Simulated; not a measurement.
The numbers below are computed, except where a source is named.
Polarisability of neutral rutherfordium, [Rn] 5f14 6d2 7s2, at imaginary frequency. Level of theory: scalar-relativistic Kohn-Sham, exchange-only LDA, spin-polarised, spherical densities, finite nucleus; open shells are filled with parallel spins first (spin-orbit coupling, left out, can overturn this in heavy ions); Fermi nuclear charge, rms radius 5.95 fm (estimated from 0.836 A^(1/3) + 0.57 fm) (a radial shooting solver on a logarithmic mesh with Libxc functionals). Response by self-consistent Sternheimer equations with the Hartree and adiabatic exchange-only LDA kernel, the relativistic mass of each level held fixed and spin-orbit coupling left out.

w (hartree),alpha1(iw) (bohr^3)
0.00266,127.2
0.0143,119.7
0.0360,98.70
0.0697,78.84
0.118,62.19
0.186,46.06
0.280,31.74
0.413,20.78
0.605,13.23
0.892,8.288
1.35,5.067
2.12,2.915
3.59,1.476
6.94,0.5750
17.5,0.1287

Static values: alpha1 = 127.5 bohr^3 (18.90 angstrom^3; uncoupled 260.5). C6 = 1460, triple-dipole C9 = 110600 atomic units. One-pole (London) frequency 4 C6 / (3 alpha1^2) = 0.120 hartree, against 0.068 for minus the highest occupied eigenvalue. Recommended static value: 112 bohr^3 (Schwerdtfeger and Nagle, 2023 table).

Time and hardware: the calculation behind this took 2.8 s on one thread (processor not recorded).
